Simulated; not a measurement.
Someone proposes this structure and relaxes it. C2H8Ga2 (intended: SMILES [CH3][GaH][CH2][GaH2]), force-field geometry of the drawing.

```xyz
12

C      2.0029     1.0884     0.1340
Ga     0.9867    -0.5555    -0.4492
C     -0.8616    -0.8474     0.3275
Ga    -2.2293     0.0358    -0.6862
H      3.0483     0.8406     0.3739
H      1.9118     1.8844    -0.6166
H      1.5336     1.4564     1.0775
H      1.9130    -1.9320    -0.5241
H     -1.0591    -1.9173     0.4596
H     -0.8175    -0.4112     1.3587
H     -3.3513    -0.9224    -1.4457
H     -3.0773     1.2801    -0.0095
```
Charge 0, spin multiplicity 1.

Q: Where does a relaxation with B3LYP (VWN5)-D3(BJ)/def2-TZVP, restricted take it?

A: After 32 energy evaluations the energy has fallen by 24.8 kcal/mol and the intended bonds are there. The end point (C1): minimum.

Final geometry:
```xyz
12

C      1.9368     1.0789     0.2034
Ga     0.9398    -0.5779    -0.2331
C     -0.8483    -0.9048     0.5525
Ga    -2.3304    -0.1225    -0.4777
H      2.9084     0.8337     0.6390
H      2.1316     1.6485    -0.7092
H      1.3908     1.7144     0.9008
H      1.5427    -1.6398    -1.2334
H     -1.0010    -1.9836     0.6184
H     -0.8522    -0.4500     1.5461
H     -3.0571    -0.9671    -1.5897
H     -2.7609     1.3701    -0.2171
```

Bonds are judged by distance (1.2 times the sum of covalent radii, 1.32 for bridging hydrogen, 1.5 where pieces are held stiffly; atoms across a flat four-ring of two O, N, S or halogen bridges, and doubly bridged s-block atoms, are not joined).
